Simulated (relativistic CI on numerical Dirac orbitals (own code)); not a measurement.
## Inner-shell lines of At71+

Calculated at this level of theory: Dirac-Coulomb-Breit CI, separate exchange-only KLI orbitals for each configuration, model QED, unscaled Slater integrals (own radial code, finite nucleus).

CI space (outside the closed core 1s2 2s2): 2p⁶3s²3p², 2p⁵3s²3p²3d, 2p⁵3s²3p²4s, 2p⁵3s²3p²4d, 2p⁵3s3p³4s, 2p⁶3s3p³. Levels of other configurations are missing.

The table holds the strongest lines. The upper levels have an inner-shell vacancy. Auger decay, open to those above the ionisation limit, is not computed, and radiative decays to configurations outside the model are missing too. Absolute energies can be off by a few tenths of a per cent, so close lines can change order. LS names give the leading component, which can be well under half, for lower levels too. Brackets number the levels in order of energy.

| E (eV) | Upper | Lower | A (s⁻¹) | gA (s⁻¹) |
| --- | --- | --- | --- | --- |
| 12143.4 | 2p⁵3s²3p²3d ³D°3 [67] | 2p⁶3s²3p² ¹D2 [3] | 9.48e+14 | 6.63e+15 |
| 12145.7 | 2p⁵3s²3p²3d ³D°3 [104] | 2p⁶3s²3p² ³P2 [6] | 1.57e+15 | 1.10e+16 |
| 12149.5 | 2p⁵3s²3p²3d ³P°2 [66] | 2p⁶3s²3p² ³P1 [2] | 1.81e+15 | 9.06e+15 |
| 12159.9 | 2p⁵3s²3p²3d ³D°1 [23] | 2p⁶3s²3p² ³P0 [1] | 4.77e+15 | 1.43e+16 |
| 12167.1 | 2p⁵3s²3p²3d ¹F°3 [72] | 2p⁶3s²3p² ¹D2 [3] | 3.23e+15 | 2.26e+16 |
| 12169.9 | 2p⁵3s²3p²3d ³D°3 [110] | 2p⁶3s²3p² ³P2 [6] | 2.04e+15 | 1.43e+16 |
| 12170.1 | 2p⁵3s²3p²3d ³P°2 [70] | 2p⁶3s²3p² ³P1 [2] | 2.17e+15 | 1.09e+16 |
| 12171.3 | 2p⁵3s²3p²3d ¹D°2 [74] | 2p⁶3s²3p² ¹D2 [3] | 4.28e+15 | 2.14e+16 |
| 12172.9 | 2p⁵3s²3p²3d ³D°1 [71] | 2p⁶3s²3p² ³P1 [2] | 4.10e+15 | 1.23e+16 |
| 12174.5 | 2p⁵3s²3p²3d ¹P°1 [115] | 2p⁶3s²3p² ¹S0 [7] | 4.53e+15 | 1.36e+16 |
| 12174.5 | 2p⁵3s²3p²3d ¹P°1 [75] | 2p⁶3s²3p² ¹D2 [3] | 4.27e+15 | 1.28e+16 |
| 12181.3 | 2p⁵3s²3p²3d ³P°2 [112] | 2p⁶3s²3p² ³P2 [6] | 4.19e+15 | 2.10e+16 |
| 12185.8 | 2p⁵3s²3p²3d ³P°1 [113] | 2p⁶3s²3p² ³P2 [6] | 4.30e+15 | 1.29e+16 |
| 12205.3 | 2p⁵3s²3p²3d ³D°3 [116] | 2p⁶3s²3p² ³P2 [6] | 9.94e+14 | 6.96e+15 |
| 14600.6 | 2p⁵3s²3p²3d ³D°2 [129] | 2p⁶3s²3p² ¹D2 [3] | 1.03e+15 | 5.17e+15 |
| 14605.4 | 2p⁵3s²3p²3d ³D°1 [128] | 2p⁶3s²3p² ³P1 [2] | 2.45e+15 | 7.34e+15 |
| 14605.9 | 2p⁵3s²3p²3d ¹F°3 [131] | 2p⁶3s²3p² ¹D2 [3] | 2.20e+15 | 1.54e+16 |
| 14611.9 | 2p⁵3s²3p²3d ³D°2 [129] | 2p⁶3s²3p² ³P1 [2] | 1.46e+15 | 7.31e+15 |
| 14614.8 | 2p⁵3s²3p²3d ³D°1 [119] | 2p⁶3s²3p² ³P0 [1] | 3.04e+15 | 9.12e+15 |
| 14625.7 | 2p⁵3s²3p²3d ³F°2 [181] | 2p⁶3s²3p² ³P2 [6] | 2.18e+15 | 1.09e+16 |
| 14627.3 | 2p⁵3s²3p²3d ³P°1 [182] | 2p⁶3s²3p² ³P2 [6] | 2.83e+15 | 8.49e+15 |
| 14627.6 | 2p⁵3s²3p²3d ³P°2 [132] | 2p⁶3s²3p² ¹D2 [3] | 1.43e+15 | 7.16e+15 |
| 14632.2 | 2p⁵3s²3p²3d ³P°1 [133] | 2p⁶3s²3p² ¹D2 [3] | 2.90e+15 | 8.70e+15 |
| 14632.8 | 2p⁵3s²3p²3d ³D°1 [185] | 2p⁶3s²3p² ¹S0 [7] | 2.82e+15 | 8.46e+15 |
| 14633.1 | 2p⁵3s²3p²3d ³D°3 [183] | 2p⁶3s²3p² ³P2 [6] | 3.01e+15 | 2.10e+16 |
| 14639.0 | 2p⁵3s²3p²3d ³P°2 [132] | 2p⁶3s²3p² ³P1 [2] | 1.45e+15 | 7.24e+15 |
| 14652.5 | 2p⁵3s²3p²3d ³F°3 [135] | 2p⁶3s²3p² ¹D2 [3] | 7.87e+14 | 5.51e+15 |
| 15800.3 | 2p⁵3s²3p²4d ³D°1 [161] | 2p⁶3s²3p² ³P0 [1] | 1.71e+15 | 5.13e+15 |
| 15807.3 | 2p⁵3s²3p²4d ³D°2 [246] | 2p⁶3s²3p² ³P1 [2] | 9.65e+14 | 4.83e+15 |
| 15815.0 | 2p⁵3s²3p²4d ¹F°3 [262] | 2p⁶3s²3p² ¹D2 [3] | 8.86e+14 | 6.20e+15 |
| 15816.5 | 2p⁵3s²3p²4d ³D°3 [343] | 2p⁶3s²3p² ³P2 [6] | 9.70e+14 | 6.79e+15 |
| 15821.2 | 2p⁵3s²3p²4d ³P°2 [344] | 2p⁶3s²3p² ³P2 [6] | 1.39e+15 | 6.96e+15 |
| 15823.5 | 2p⁵3s²3p²4d ³S°1 [345] | 2p⁶3s²3p² ³P2 [6] | 1.67e+15 | 5.00e+15 |
| 18390.3 | 2p⁵3s²3p²4d ³P°2 [453] | 2p⁶3s²3p² ³P2 [6] | 1.08e+15 | 5.40e+15 |
| 18391.2 | 2p⁵3s²3p²4d ³D°3 [455] | 2p⁶3s²3p² ³P2 [6] | 1.11e+15 | 7.76e+15 |

The run behind this took 2.2 s (wall time) on one thread (processor not recorded).
